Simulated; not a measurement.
Input:

Input:
```yaml
crystal:
  periodic: [false, false, false]
  atoms:
    - {symbol: Ge, position_ang: [1.78299706, 0.42319502, 0.03197263]}
    - {symbol: Ge, position_ang: [-0.48755843, 0.41047522, 0.03739485]}
    - {symbol: H, position_ang: [-1.28461789, -0.82038112, 0.03475658]}
basis:
  gaussian:
    orbitals: def2-TZVP
hamiltonian:
  xc: b3lyp
  dispersion: d3bj
magnetization: {spin_polarized: true, initial_magnetization: 1}
relax: {f_tol: 0.002, max_steps: 150}
```

Task: What final total energy does it print?

Result: -4154.65349 Eh (B3LYP-D3(BJ)/def2-TZVP). The basis has 102 functions.
